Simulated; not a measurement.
Cl3Yb, charge -1, singlet, at a GFN2-xTB geometry of the parent state (such geometries of metal compounds can be far from the true shape) (a state made from the parent by changing its charge) (core potentials on Yb) (a gas-phase anion, which may not be bound at this level).

Here is a job for the program.
Input:
```yaml
crystal:
  periodic: [false, false, false]
  atoms:
    - {symbol: Yb, position_ang: [-0.12324216, -0.35809588, -0.23776233]}
    - {symbol: Cl, position_ang: [2.14983358, 0.17598856, -0.22512691]}
    - {symbol: Cl, position_ang: [-0.58401090, -0.39442758, 2.05104770]}
    - {symbol: Cl, position_ang: [-1.05835494, 1.69295148, -0.84689942]}
basis:
  gaussian:
    orbitals: def2-SVP
hamiltonian:
  xc: blyp
total_charge: -1
```

### Question
What does this run give for the total energy, number of basis functions?

### Answer

```
Item                                 Value
-------------------------  ---------------
total energy               -2539.799111 Ha
number of basis functions              135
```

A gas-phase anion may not be bound at this level; its values then depend on the basis.
